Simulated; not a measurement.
Start from `NC[Se][SiH3]` and change one atom or group to get `[SiH3]C[Se][SiH3]`.

PBE0-D4/def2-TZVP geometries, multiplicity 1. Each molecule was computed in one conformer, which needn't be the lowest.

Scalar relativity is left out up to krypton.

```json
{"property": "LUMO energy (PBE0/def2-TZVPP) / eV", "`NC[Se][SiH3]`": "-0.02"}
{"property": "HOMO energy (PBE0/def2-TZVPP) / eV", "`NC[Se][SiH3]`": "-6.50"}
{"property": "size of the dipole moment (ωB97M-V/def2-TZVPP) / D", "`NC[Se][SiH3]`": "2.68"}
{"property": "HOMO energy (PBE/def2-TZVPP) / eV", "`NC[Se][SiH3]`": "-5.36"}
{"property": "size of the dipole moment (PBE/def2-TZVPP) / D", "`NC[Se][SiH3]`": "2.73"}
{"property": "HOMO–LUMO gap (PBE0/def2-TZVPP) / eV", "`NC[Se][SiH3]`": "6.48"}
```

Question: Give the same properties after the change, and the shifts. (Estimate.)

Answer: the program gave:
```tsv
property	`[SiH3]C[Se][SiH3]`	shift
LUMO energy (PBE0/def2-TZVPP) / eV	-0.43	-0.41
HOMO energy (PBE0/def2-TZVPP) / eV	-6.63	-0.13
size of the dipole moment (ωB97M-V/def2-TZVPP) / D	1.08	-1.60
HOMO energy (PBE/def2-TZVPP) / eV	-5.53	-0.17
size of the dipole moment (PBE/def2-TZVPP) / D	1.02	-1.71
HOMO–LUMO gap (PBE0/def2-TZVPP) / eV	6.20	-0.28
```

With PBE0 the HOMO falls by 0.13 eV and the LUMO falls by 0.41 eV, so the gap narrows by about 0.28 eV. PBE moves the HOMO by -0.17 eV and ωB97M-V by -0.10 eV. Dipoles are sizes alone; their direction can turn.

Spin–orbit coupling is left out; it splits and shifts lone-pair levels of the heavy atoms by tenths of an eV.

Positive LUMOs are unbound, so they and the gaps depend on the basis.

Wall times of runs on species here (11 to 12 atoms): PBE0-D4/def2-TZVPP single point (2 runs), 3.6 to 4.4 s each; B97M-V/def2-TZVPP single point, 11 s; wB97M-V/def2-TZVPP single point (2 runs), 13 to 14 s each; PBE0-D4/def2-TZVP relaxation (2 runs), 26 to 35 s each; PBE0-D4/def2-TZVP vibrational analysis, 2.8 min. They ran on 4 threads of AMD EPYC 7B13 or Arm Neoverse V2. The hosts were shared, so the times are rough. The program was a development build.
